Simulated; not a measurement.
Input (CCSD(T)/aug-cc-pVDZ):

Input:
```yaml
crystal:
  periodic: [false, false, false]
  atoms:
    - {symbol: N, position_ang: [-0.98707337, 0.12204602, 0.64401714]}
    - {symbol: C, position_ang: [0.04891004, -0.01595210, -0.06065348]}
    - {symbol: O, position_ang: [1.06980571, -0.08380837, -0.55735061]}
    - {symbol: H, position_ang: [-1.94239235, -0.08814256, 0.31460582]}
basis:
  gaussian:
    orbitals: aug-cc-pVDZ
total_charge: 1
magnetization: {spin_polarized: true, initial_magnetization: 1}
correlation: {method: ccsd_t, electrons: outside_noble_gas}
output: {forces: true}
```

End of the output:

```
mean field -4555.62264041 eV, -167.4160441231 hartree, gradient 2.0e-6 eV, S^2 0.873726; 4 other end points of the search recorded, 0 dependent functions left out
determinant -4555.62264041 eV, -167.4160441231 hartree, with singles and doubles -4567.91557488 eV, -167.8678011326 hartree
determinant -4554.80379999 eV, -167.3859522927 hartree, with singles and doubles -4567.10648562 eV, -167.8380676506 hartree
3 core orbitals not correlated
reference -4555.62264041 eV, -167.4160441231 hartree; 8, 7 occupied and 67, 68 virtual orbitals, 772 factors
densities: 0.59 GiB planned
second order -11.61449358 eV of doubles, -0.00000000 eV of singles
coupled cluster: 0.43 GiB planned
cycle   1  -12.27801108 eV  change   -3.4e-1 eV  update   1.8e-2
cycle   2  -12.29481899 eV  change   -1.7e-2 eV  update   4.3e-3
cycle   3  -12.29595260 eV  change   -1.1e-3 eV  update   1.8e-3
cycle   4  -12.29685814 eV  change   -9.1e-4 eV  update   4.9e-4
cycle   5  -12.29712559 eV  change   -2.7e-4 eV  update   1.9e-4
cycle   6  -12.29745650 eV  change   -3.3e-4 eV  update   8.9e-5
cycle   7  -12.29754154 eV  change   -8.5e-5 eV  update   3.7e-5
cycle   8  -12.29759301 eV  change   -5.1e-5 eV  update   1.4e-5
cycle   9  -12.29759742 eV  change   -4.4e-6 eV  update   6.5e-6
cycle  10  -12.29759812 eV  change   -7.0e-7 eV  update   3.5e-6
cycle  11  -12.29759769 eV  change    4.3e-7 eV  update   1.9e-6
cycle  12  -12.29759581 eV  change    1.9e-6 eV  update   8.7e-7
cycle  13  -12.29759579 eV  change    1.9e-8 eV  update   3.4e-7
coupled cluster: 0.43 GiB planned
perturbative correction -0.49985181 eV, -0.0183692151 hartree
the calculation of the forces begins
Total energy: -4568.42008801 eV, -167.8863416480 hartree
Atom 0 at    -0.987073     0.122046     0.644017 Å, force    -1.408902     0.323122     1.351384 eV/Å
Atom 1 at     0.048910    -0.015952    -0.060653 Å, force    -0.178570    -0.153831    -0.393962 eV/Å
Atom 2 at     1.069806    -0.083808    -0.557351 Å, force     1.728501    -0.100888    -0.800339 eV/Å
Atom 3 at    -1.942392    -0.088143     0.314606 Å, force    -0.141029    -0.068402    -0.157082 eV/Å
Dipole moment:    -0.621219    -0.061587     0.003704 e Å
```

The determinant is spin-contaminated: <S^2> is 0.87 against 0.75 for a pure state.
